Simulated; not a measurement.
`[AlH2][O][SiH2][AlH2]` + `CC` → `CC[SiH2][AlH2]` + `[OH][AlH2]`  (formal exchange of groups at the Si–O bond)

Program: an electronic-structure code. Geometries: PBE0-D4/def2-TZVP. ΔE: electronic, gas phase. CBS: MP2 limit from def2 TZ/QZ plus the TZ coupled-cluster correction, frozen cores. This one scheme is used for every species. One conformer a species, not always the lowest.

```tsv
species	SCS-MP2/def2-TZVPP energy (Eh)
`[AlH2][O][SiH2][AlH2]`	-851.79499
`CC`	-79.64041
`CC[SiH2][AlH2]`	-612.44335
`[OH][AlH2]`	-318.94881
```

Q: Work out ΔE.

A: ΔE = (-612.44335) + (-318.94881) − (-851.79499) − (-79.64041) = 0.04324 Eh = +1.18 eV. CCSD(T)/CBS gives +1.11 eV.

Largest T1 diagnostic among the species: 0.013.

In def2-TZVPP, CCSD(T) changes the Hartree–Fock value by −0.31 eV (the triples alone add −0.04 eV) and MP2 changes it by −0.31 eV. The D4 term adds −0.04 eV with B3LYP and −0.02 eV with PBE0; it sums over pairs of atoms, weighted by their polarisabilities, and B3LYP, whose exchange is more repulsive, gets the larger term. From PBE to PBE0 (25 % exact exchange), in def2-TZVPP and without D4, ΔE moves by +0.06 eV.

B3LYP here is the variant with VWN-RPA as its local correlation; programs differ in this.

Wall-clock times of runs on species here (5 to 13 atoms): PBE0-D4/def2-TZVPP single point (4 runs), 0.65 to 4.2 s each; CCSD(T)/def2-TZVPP single point (4 runs), 2.9 s to 6.9 min each. They ran on 2 to 4 threads of Arm Neoverse V1 or Arm Neoverse V2 (where recorded). Some hosts were shared, so the times are rough. The program was a development build.
